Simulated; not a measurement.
C2H2F2Ge, SMILES `C#[C][GeH]([F])[F]`. Charge 0, multiplicity 1.

```json
{"atom": "C1", "x (Å)": "-1.058", "y (Å)": "-0.863", "z (Å)": "1.507"}
{"atom": "C2", "x (Å)": "-0.440", "y (Å)": "-0.351", "z (Å)": "0.611"}
{"atom": "Ge3", "x (Å)": "0.465", "y (Å)": "0.462", "z (Å)": "-0.820"}
{"atom": "F4", "x (Å)": "1.426", "y (Å)": "1.741", "z (Å)": "-0.191"}
{"atom": "F5", "x (Å)": "1.593", "y (Å)": "-0.670", "z (Å)": "-1.455"}
{"atom": "H6", "x (Å)": "-1.596", "y (Å)": "-1.320", "z (Å)": "2.307"}
{"atom": "H7", "x (Å)": "-0.389", "y (Å)": "1.000", "z (Å)": "-1.959"}
```

(1) What are the harmonic wavenumbers in cm⁻¹ at PBE0-D4/def2-TZVP (finite differences of forces, unscaled)? (An estimate is asked.)

(2) Is this a minimum?

(3) Give the ideal-gas thermochemistry at 298.15 K and 1 bar (rigid rotor, harmonic oscillator; point group Cs, symmetry number 1).

(4) And at 400, 500, 600, 800 and 1000 K?

Results:

(1) Computed: 116, 145, 236, 312, 334, 546, 718, 718, 744, 746, 749, 753, 2178, 2240, 3463.

(2) Yes, all 15 modes are real.

(3) Zero-point energy 83.7 kJ/mol; H(298) − E = 102.7 kJ/mol; entropy 334.4 J/(mol·K), of which translation 170.2, rotation 112.1, vibration 52.1; G(298) − E = 2.9 kJ/mol.

(4) 
```json
{"T (K)": "400", "H − E (kJ/mol)": "113.0", "S (J/mol/K)": "364.1", "G − E (kJ/mol)": "-32.7"}
{"T (K)": "500", "H − E (kJ/mol)": "124.2", "S (J/mol/K)": "389.0", "G − E (kJ/mol)": "-70.4"}
{"T (K)": "600", "H − E (kJ/mol)": "136.1", "S (J/mol/K)": "410.7", "G − E (kJ/mol)": "-110.4"}
{"T (K)": "800", "H − E (kJ/mol)": "161.4", "S (J/mol/K)": "447.1", "G − E (kJ/mol)": "-196.3"}
{"T (K)": "1000", "H − E (kJ/mol)": "188.2", "S (J/mol/K)": "477.0", "G − E (kJ/mol)": "-288.8"}
```

Wall times of runs on this molecule (7 atoms): PBE0-D4/def2-TZVP relaxation, 7 s; PBE0-D4/def2-TZVP vibrational analysis, 37 s. They ran on 4 threads of AMD EPYC 9R45. The hosts were shared with other jobs. The program was a development build.
